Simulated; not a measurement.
Pulling on the Te1–H2 bond in hydrogen telluride (SMILES [TeH2]) (multiplicity 1 held, fragments rigid). Energies count from the point at 1.661 Å.
Geometry at that point (charge 0, multiplicity 1):
```xyz
3

Te     0.000     0.043     0.002
H     -1.180    -1.125    -0.039
H      1.178    -1.127    -0.047
```

R- and RO- levels are restricted; in cc, def2 and unpolarised 6-31G sets they are followed outwards from rest. U- levels take the lowest unrestricted solution at each point, which mixes spins at long bonds. Active spaces are followed from a long bond inwards. Levels need not reach the same state.

Correlated levels freeze the cores. Filled d and f shells under p-block atoms count as core.

Codes used: the program with Gaussian orbitals.  In def2 rows elements past Kr take small-core potentials, without spin–orbit coupling.

```json
[
 {"level": "R-HF/def2-SVP", "energy at R = 5.316 Å (kcal/mol)": "163.15"},
 {"level": "U-MP2/def2-SVP", "energy at R = 5.316 Å (kcal/mol)": "(withheld)"},
 {"level": "R-SCS-MP2/def2-SVP", "energy at R = 5.316 Å (kcal/mol)": "62.40"},
 {"level": "R-CCSD/def2-SVP", "energy at R = 5.316 Å (kcal/mol)": "76.31"},
 {"level": "U-CCSD/def2-SVP", "energy at R = 5.316 Å (kcal/mol)": "67.66"},
 {"level": "R-CCSD(T)/def2-SVP", "energy at R = 5.316 Å (kcal/mol)": "61.61"},
 {"level": "U-CCSD(T)/def2-SVP", "energy at R = 5.316 Å (kcal/mol)": "68.26"},
 {"level": "R-CCSDT(Q)/def2-SVP", "energy at R = 5.316 Å (kcal/mol)": "68.29"},
 {"level": "FIC-MRCISD+Q on CASSCF(2,2)/def2-SVP", "energy at R = 5.316 Å (kcal/mol)": "68.37"}
]
```

At this distance R-CCSD (76.31 kcal/mol) ends too high and R-CCSD(T) (61.61) too low beside FIC-MRCISD+Q (68.37): this is a failure of these methods on a closed-shell reference as the bond breaks, and neither value is the bond's true energy.

Q: Fill in the missing entries.

A: 
- U-MP2/def2-SVP, energy at R = 5.316 Å (kcal/mol): 65.33

Doubts at one or more of the structures used: a restricted determinant that unrestricted orbitals would lower (R-HF/def2-SVP, R-SCS-MP2/def2-SVP, R-CCSD/def2-SVP, R-CCSD(T)/def2-SVP, R-CCSDT(Q)/def2-SVP); a spin-contaminated determinant (U-MP2/def2-SVP, U-CCSD/def2-SVP, U-CCSD(T)/def2-SVP); other coupled-cluster roots lie near (R-CCSD/def2-SVP, R-CCSD(T)/def2-SVP, R-CCSDT(Q)/def2-SVP).
